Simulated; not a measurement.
All-electron atom: the europium ion Eu4+ in [Xe] 4f5 (the NIST ground configuration).

All-electron calculation, scalar-relativistic Kohn-Sham, SCAN, spin-polarised, spherical densities, finite nucleus; open shells are filled with parallel spins first (spin-orbit coupling, left out, can overturn this in heavy ions); meta-GGA in the generalised Kohn-Sham scheme; Fermi nuclear charge, rms radius 5.1115 fm. Program: a radial shooting solver on a logarithmic mesh with Libxc functionals.

Energy parts (hartree):
part                       energy
total                 -10842.1808
kinetic                11615.3043
electron-nucleus      -26313.4529
Hartree                 4097.5296
exchange-correlation    -241.5618

Orbitals (lengths in bohr, moments of r in powers of bohr):
orbital  occ.  eigenvalue (hartree)      <r^4>
1s down     1             -1781.873  1.227e-06
1s up       1             -1781.873  1.227e-06
2s up       1             -295.0351  0.0001961
2s down     1             -295.0322  0.0001961
2p up       3             -262.9205  0.0001462
2p down     3             -262.9184  0.0001462
3s up       1             -66.87805   0.007618
3s down     1             -66.78955   0.007587
3p up       3             -56.81117   0.008007
3p down     3             -56.72016   0.007968
3d up       5             -43.35542   0.006466
3d down     5             -43.28144   0.006420
4s up       1             -15.06338     0.1863
4s down     1             -14.85664     0.1872
4p up       3             -11.72083     0.2427
4p down     3             -11.51284     0.2445
4d up       5              -7.05382     0.3788
4d down     5              -6.84053     0.3871
5s up       1              -3.35138      5.337
5s down     1              -3.27188      5.729
5p up       3              -2.47724      8.974
5p down     3              -2.41536      9.583
4f up       5              -2.00897      1.543

The highest occupied level is 4f up at -54.667 eV. The spin density at the nucleus is 3.12 e/bohr^3 (1s 0.03, 2s -1.09, 3s -16.50, 4s 5.09, 5s 15.59). Spin moment in Bohr magnetons: 5.

Empty levels of this run are not shown, since the potential may be unsettled where no density lies.

Cost: the run behind this needed 0.34 s (wall time) on one thread (processor not recorded).
